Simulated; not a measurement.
Results of a calculation; reference values are marked as such.
Neutral mercury, configuration [Hg].

Level of theory: scalar-relativistic Kohn-Sham, exchange-only LDA, spin-polarised, spherical densities, finite nucleus; Fermi nuclear charge, rms radius 5.4648 fm (a radial shooting solver on a logarithmic mesh with Libxc functionals).

Energy parts (eV):
part                   energy
total              -533312.59
kinetic             598336.31
electron-nucleus  -1328906.71
Hartree             206811.50
exchange             -9553.69

Orbitals (lengths in bohr, moments of r in powers of bohr; r(max) is where P^2 peaks):
orbital,occ.,eigenvalue (eV),r(max)
1s,2,-83066.66,0.01024
2s,2,-14723.04,0.05920
2p,6,-12705.90,0.04907
3s,2,-3492.198,0.1669
3p,6,-2909.114,0.1665
3d,10,-2293.133,0.1355
4s,2,-765.7961,0.3759
4p,6,-574.4847,0.3959
4d,10,-347.0392,0.4029
4f,14,-94.7121,0.3660
5s,2,-117.0228,0.8268
5p,6,-65.3491,0.9271
5d,10,-8.7408,1.165
6s,2,-6.0252,2.214
6p,0,-0.4714,3.448

The highest occupied level is 6s at -6.025 eV. The density falls to 0.001 e/bohr^3 at r = 4.34 bohr.

The run behind this needed 6.3 s on one thread (processor not recorded).
